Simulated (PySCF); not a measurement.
**Group charges in `C#C[SiH2][SiH2]O[Si](C)(C)C`**

C5H14OSi3.
Numbering: `[CH:1]#[C:2][SiH2:3][SiH2:4][O:5][Si:6]([CH3:7])([CH3:8])[CH3:9]` (hydrogens: H10 on C1; H11, H12 on Si3; H13, H14 on Si4; H15, H16, H17 on C7; H18, H19, H20 on C8; H21, H22, H23 on C9)

Geometry (GFN2-xTB, Å), atoms numbered from 1 in this order:
```
atom  x, y, z in Å
C1     3.6419    1.2178    0.8780
C2     3.2500    0.5863   -0.0681
Si3    2.5792   -0.4210   -1.4747
Si4    1.0427   -1.9702   -0.7299
O5    -0.3550   -1.2135   -0.3991
Si6   -1.3291    0.0186    0.0474
C7    -2.1738    0.6565   -1.5343
C8    -2.5849   -0.6983    1.2832
C9    -0.2682    1.3768    0.8531
H10    3.9924    1.7772    1.6983
H11    3.7575   -1.0364   -2.1104
H12    2.0657    0.5825   -2.4285
H13    0.6544   -2.9806   -1.7228
H14    1.4273   -2.6562    0.5107
H15   -2.8649    1.4639   -1.3143
H16   -2.7343   -0.1322   -2.0274
H17   -1.4439    1.0322   -2.2454
H18   -2.0841   -1.1034    2.1574
H19   -3.1644   -1.5012    0.8376
H20   -3.2809    0.0616    1.6239
H21   -0.8764    2.2027    1.2071
H22    0.4611    1.7786    0.1554
H23    0.2830    0.9853    1.7031
```

Atomic charges (e) from the PBE0/pcSseg-1 density (PySCF):

```
atom  Mulliken      IAO  Hirshfeld  ESP-fitted
  C1   -0.1975  -0.1957    -0.0833     -0.3518
  C2   -0.1765  -0.3131    -0.1515     -0.1316
 Si3   +0.2957  +0.4256    +0.2610     +0.2256
 Si4   +0.6306  +0.7591    +0.3289     +0.4523
  O5   -0.7421  -0.8804    -0.3033     -0.5334
 Si6   +1.1227  +1.2858    +0.4678     +1.1238
  C7   -0.6398  -0.7422    -0.2226     -0.7582
  C8   -0.6350  -0.7401    -0.2211     -0.7419
  C9   -0.6549  -0.7428    -0.2248     -0.7708
 H10   +0.0633  +0.2021    +0.0976     +0.3004
 H11   -0.0507  -0.0948    -0.0716     -0.0606
 H12   -0.0419  -0.0903    -0.0654     -0.0477
 H13   -0.1007  -0.1309    -0.0812     -0.1038
 H14   -0.0934  -0.1311    -0.0792     -0.0963
 H15   +0.1304  +0.1525    +0.0386     +0.1629
 H16   +0.1350  +0.1555    +0.0408     +0.1659
 H17   +0.1328  +0.1531    +0.0388     +0.1626
 H18   +0.1343  +0.1554    +0.0412     +0.1634
 H19   +0.1356  +0.1560    +0.0414     +0.1647
 H20   +0.1295  +0.1520    +0.0387     +0.1563
 H21   +0.1319  +0.1538    +0.0395     +0.1626
 H22   +0.1528  +0.1553    +0.0331     +0.1795
 H23   +0.1378  +0.1554    +0.0365     +0.1761
```

**Question.** Cut each of the bonds C1–C2, C2–Si3, Si3–Si4, Si4–O5, O5–Si6 and C7–Si6 in turn and sum the charges on the side of the atom named first.

**Answer.** In e; the other side holds the opposite charge:

```
bond cut     piece  atoms  Mulliken     IAO  Hirshfeld  ESP-fitted
   C1–C2        CH      2    -0.134  +0.006     +0.014      -0.051
  C2–Si3       C2H      3    -0.311  -0.307     -0.137      -0.183
 Si3–Si4    C2H3Si      6    -0.108  -0.066     -0.013      -0.066
  Si4–O5   C2H5Si2      9    +0.329  +0.431     +0.155      +0.186
  O5–Si6  C2H5OSi2     10    -0.413  -0.450     -0.148      -0.347
  C7–Si6       CH3      4    -0.242  -0.281     -0.104      -0.267
```

Extremes among these pieces. Mulliken: lowest C2H5OSi2 at O5, highest C2H5Si2 at Si4; IAO: lowest C2H5OSi2 at O5, highest C2H5Si2 at Si4; Hirshfeld: lowest C2H5OSi2 at O5, highest C2H5Si2 at Si4; ESP-fitted: lowest C2H5OSi2 at O5, highest C2H5Si2 at Si4.

**Question.** Do the schemes agree better on the pieces than on the single atoms at the cuts?

**Answer.** The spread between schemes averages 0.195 e for the pieces and 0.365 e for the atoms named first; it is smaller for the piece at 6 of the 6 cuts. On average they agree better on the pieces.

Isolated species at its GFN2-xTB geometry (one conformer only).

The PBE0/pcSseg-1 NMR shielding run behind this (23 atoms in its input) needed 2.3 min of wall time on one thread of Arm Neoverse N1, with a peak memory of 1.1 GiB. The host was shared with other jobs, which can slow a run.
